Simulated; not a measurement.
A set of 12 reactions (ligand exchange), with CCSD(T)/CBS values in kJ/mol:

```
                                                                                   reaction      ΔE
                                     `S=[CH][GeH3]` + `CC(=O)O` → `CC(=O)[O][GeH3]` + `C=S`   -44.5
                         `[AlH2][SiH]([SiH3])Cl` + `FCS` → `FC[S][AlH2]` + `[SiH3][SiH2]Cl`  -117.0
                                             `C[SiH2]B(F)Cl` + HBr → `FB(Cl)Br` + `C[SiH3]`   -84.4
             `[SiH3][O][Mg][Cl]` + `CC(=N)[SiH3]` → `C/C([SiH3])=N\[SiH3]` + `[OH][Mg][Cl]`    96.9
             `F[SiH](F)C#C[SiH3]` + `C[O][AlH][SH]` → `C[O][AlH][S][SiH3]` + `C#C[SiH](F)F`   -25.9
                               `B[SiH](F)BCl` + `[SH][InH2]` → `B[SiH](F)[S][InH2]` + `BCl`  -133.4
`[F][Ga]([SiH3])[Cl]` + `[NH2][Al]([NH2])[F]` → `[NH2][Al]([F])[NH][SiH3]` + `[F][GaH][Cl]`   -26.5
                                   `BC(C)(C)Cl` + `[NH2][GaH2]` → `B[NH][GaH2]` + `CC(C)Cl`  -116.4
                   `C=C(C)[SiH2][SiH3]` + `[NH2][AlH2]` → `[AlH2][NH][SiH2][SiH3]` + `C=CC`   -49.7
                      `BC(B)[SiH3]` + `[SiH3]N[SiH2]Cl` → `BN([SiH3])[SiH2]Cl` + `BC[SiH3]`   -85.9
                                                         `N[Si]O` + CH₃SH → `CS[Si]N` + H₂O    21.9
                                 `N[BH][Al]([Cl])[Cl]` + NH₃ → `[NH2][Al]([Cl])[Cl]` + `BN`  -107.9
```

Calculated with an electronic-structure code (gas phase, PBE0-D4/def2-TZVP geometries, no zero-point term in ΔE). CBS: MP2 limit from def2 TZ/QZ plus the TZ coupled-cluster correction, frozen cores. This one scheme is used for every species. DFT in def2-TZVPP. B3LYP here is the variant with VWN-RPA as its local correlation; programs differ in this. Elements past krypton have def2 core potentials. For Br, Ga, Ge, In, Mg outer-core shells are correlated without core-valence functions, which leaves a few kJ/mol of doubt a bond. Scalar relativity is left out up to krypton. Each species was taken in one conformer, which may not be the lowest. Close contacts that the SMILES don't draw, and that count in the energies: Al···F 2.00 Å in `FC[S][AlH2]`; S···B 2.09 Å in `B[SiH](F)[S][InH2]`; Cl···B 2.09 Å in `BC(C)(C)Cl`.

(1) Give the mean, mean absolute and largest difference (level minus CCSD(T)/CBS, kJ/mol) for: r2SCAN-D4, PBE0-D4, B3LYP-D4, ωB97M-V, B2PLYP, PBE0, HF/def2-TZVPP, MP2/def2-TZVPP, CCSD/def2-TZVPP, CCSD(T)/def2-TZVPP, HF/def2-QZVPP, SCS-MP2/def2-QZVPP, HF/CBS(def2), CCSD/CBS(def2). (An estimate is asked.)

The largest T1 diagnostic in the set is 0.016, for `C=S` (customary mark 0.02).

CCSD(T)/CBS is a level of theory with its own doubt, and the functionals carry their triple-zeta basis error, so these figures describe this set and don't rank the functionals.

Results:

(1) The calculation gave: 
```csv
level,mean,mean absolute,largest
r2SCAN-D4,0.9,2.7,8.7
PBE0-D4,3.6,6.7,16.7
B3LYP-D4,2.3,5.6,25.1
ωB97M-V,-0.3,2.7,7.9
B2PLYP,0.8,5.3,18.3
PBE0,4.7,6.1,16.5
HF/def2-TZVPP,0.8,19.9,79.4
MP2/def2-TZVPP,-4.6,5.1,-16.7
CCSD/def2-TZVPP,1.1,5.7,19.8
CCSD(T)/def2-TZVPP,0.5,2.7,6.8
HF/def2-QZVPP,0.6,20.4,79.2
SCS-MP2/def2-QZVPP,-3.3,5.1,-9.9
HF/CBS(def2),0.6,20.5,79.2
CCSD/CBS(def2),0.6,3.0,13.0
```

Wall-clock times of runs on species here (2 to 15 atoms): PBE0-D4/def2-TZVPP single point (48 runs), 0.2 to 6.5 s each on 2 to 4 threads; r2SCAN-D4/def2-TZVPP single point (48 runs), 0.45 to 10 s each on 2 to 4 threads; wB97M-V/def2-TZVPP single point (48 runs), 0.55 to 24 s each on 2 to 4 threads; CCSD(T)/def2-QZVPP single point (13 runs), 1.4 to 77 s each on 2 to 4 threads, plus one NVIDIA H100 GPU for 3 of the runs; PBE0-D4/def2-TZVP relaxation (48 runs), 0.8 s to 3.1 min each on 2 to 4 threads; PBE0-D4/def2-TZVP vibrational analysis (42 runs), 0.8 s to 4.9 min each on 2 to 4 threads. They ran on various AMD EPYC, Arm Neoverse and Intel Xeon processors (where recorded). Some hosts and some GPUs were shared with other jobs. The program was a development build.
